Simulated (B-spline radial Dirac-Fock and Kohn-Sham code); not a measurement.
# Characteristic X-ray lines: No

System: the free nobelium atom in the configuration [Rn] 5f14 7s2.

These are calculated numbers from a radial finite-basis atomic code; the model is Dirac-Fock (average of configuration) total-energy differences with a finite nucleus, the Breit interaction including its frequency dependence, and self-energy and vacuum-polarisation corrections. A line energy is the difference of two single-hole energies; the list is a selection of electric-dipole transitions between resolved j subshells. The model has no electron correlation.

```
 line  energy (eV)  wavelength (Å)  tabulated (eV)  difference (eV)
 Kβ2'     147726.5        0.083928        147739.0            -12.5
Kβ2''     147305.0        0.084168        147323.0            -18.0
  Kβ1     143488.2        0.086407        143506.0            -17.8
  Kβ3     141961.4        0.087337        141977.0            -15.6
  Kα1     127349.7        0.097357        127357.0             -7.3
  Kα2     120943.9         0.10251        120953.0             -9.1
  Lγ4      28934.0         0.42851         28941.0             -7.0
  Lγ6      28089.0         0.44140         28094.0             -5.0
  Lγ3      27757.4         0.44667         27752.0             +5.4
  Lγ2      27335.9         0.45356         27336.0             -0.1
  Lγ1      27107.5         0.45738         27110.0             -2.5
  Lγ5      26153.0         0.47407         26158.0             -5.0
  Lβ3      23519.1         0.52716         23519.0             +0.1
  Lβ1      23225.7         0.53382         23227.0             -1.3
  Lβ4      21992.3         0.56376         21990.0             +2.3
  Lβ5      21699.5         0.57137               –                –
  Lβ7      21356.5         0.58055         21361.0             -4.5
  Lβ2      20775.7         0.59678         20781.0             -5.3
 Lβ15      20701.7         0.59891         20706.0             -4.3
   Lη      20572.1         0.60268         20577.0             -4.9
  Lβ6      19747.3         0.62785         19754.0             -6.7
  Lα1      17105.5         0.72482         17110.0             -4.5
  Lα2      16819.9         0.73713         16823.0             -3.1
   Lℓ      14166.3         0.87521         14173.0             -6.7
   Mγ       4637.2          2.6737          4632.0             +5.2
   Mβ       4384.9          2.8275          4383.0             +1.9
  Mα1       4119.5          3.0097          4117.0             +2.5
  Mα2       4099.3          3.0245          4096.0             +3.3
  Mζ1       3271.4          3.7900          3272.0             -0.6
  Mζ2       3135.5          3.9543          3143.0             -7.5
```

The tabulated energies are for the element in its standard state (xraylib 4.2 line table). The largest relative deviation is 0.24 %.
